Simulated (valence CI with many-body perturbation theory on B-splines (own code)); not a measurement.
The numbers below are computed, except where a source is named.
# Ladder of approximations for No⁷⁸⁺

Method: relativistic CI+MBPT: six valence electrons over a frozen Dirac-Fock core [Ar], radial functions for each j: 7 s, 7 p, 8 d, 6 f, 4 g, 1 h, with the one-electron correlation potential Σ1, the two-electron term Σ2, the three-electron term Σ3, Breit, model QED; selected CI, second order for the rest, scaled by the run's own slope (own B-spline code, finite nucleus).

The last digits are not significant, and no measured levels were compared; by estimate large intervals hold to a few tenths of a per cent, small ones and those within an open d or f shell to about a per cent. Among the levels kept, up to 410 cm⁻¹ of a level comes from second order outside the variational space, and about a tenth of that is noise between levels of different J, which matters for small intervals. Only levels of the ground parity were solved; by the run's estimate the other parity begins above the list, which can be wrong where configurations are misplaced.

Each rung adds one term. CI alone is the Dirac-Coulomb CI over the frozen core; QED comes last and gives the full result, which names the levels. Energies are above (3d3/2^4 3d5/2^2) J=4 on the same rung, in cm⁻¹.

Levels are named by their leading jj configuration (3d3/2^4 stands for four electrons in 3d with j = 3/2), which in mixed levels can hold well under half, so a name can repeat and another be missing. Letters in brackets count levels of one name in rising energy.

| Level | CI alone |
| --- | --- |
| (3d3/2^4 3d5/2^2) J=2 | 96576 |
| (3d3/2^4 3d5/2^2) J=0 | 338927 |
| (3d3/2^3 3d5/2^3) J=4 [a] | 2515410 |
| (3d3/2^3 3d5/2^3) J=3 [a] | 2510420 |
| (3d3/2^3 3d5/2^3) J=6 | 2632840 |
| (3d3/2^3 3d5/2^3) J=1 [a] | 2566500 |
| (3d3/2^3 3d5/2^3) J=5 | 2624330 |
| (3d3/2^3 3d5/2^3) J=2 [a] | 2703750 |
| (3d3/2^3 3d5/2^3) J=3 [b] | 2727910 |
| (3d3/2^3 3d5/2^3) J=0 | 2820900 |
| (3d3/2^3 3d5/2^3) J=4 [b] | 2907650 |
| (3d3/2^3 3d5/2^3) J=3 [c] | 2918480 |
| (3d3/2^3 3d5/2^3) J=1 [b] | 2901160 |
| (3d3/2^3 3d5/2^3) J=2 [b] | 2924410 |

Problem. What do these energies become with core correlation, Breit and QED?

Solution. (3d3/2^4 3d5/2^2) J=2 109916 (+13341); (3d3/2^4 3d5/2^2) J=0 370283 (+31356); (3d3/2^3 3d5/2^3) J=4 [a] 2494170 (-21241); (3d3/2^3 3d5/2^3) J=3 [a] 2500900 (-9524); (3d3/2^3 3d5/2^3) J=6 2564930 (-67915); (3d3/2^3 3d5/2^3) J=1 [a] 2568290 (+1791); (3d3/2^3 3d5/2^3) J=5 2576440 (-47891); (3d3/2^3 3d5/2^3) J=2 [a] 2684230 (-19518); (3d3/2^3 3d5/2^3) J=3 [b] 2699330 (-28585); (3d3/2^3 3d5/2^3) J=0 2800670 (-20230); (3d3/2^3 3d5/2^3) J=4 [b] 2874610 (-33043); (3d3/2^3 3d5/2^3) J=3 [c] 2900590 (-17888); (3d3/2^3 3d5/2^3) J=1 [b] 2903840 (+2676); (3d3/2^3 3d5/2^3) J=2 [b] 2909860 (-14557).

Problem. How does the ionisation energy move along the ladder, and which term matters most?

Solution. CI alone 10460, + Σ1 10462, + Σ2 10476, + Σ3 10476, + Breit 10469, + QED 10469 eV. The largest step is Σ2, 14 eV. NIST lists 10470 ± 120 eV (theoretical).

Time and hardware: the calculation behind this took 2.9 min (wall time) on one thread of Intel Xeon at 2.3 GHz. The host was shared, so the time is rough.
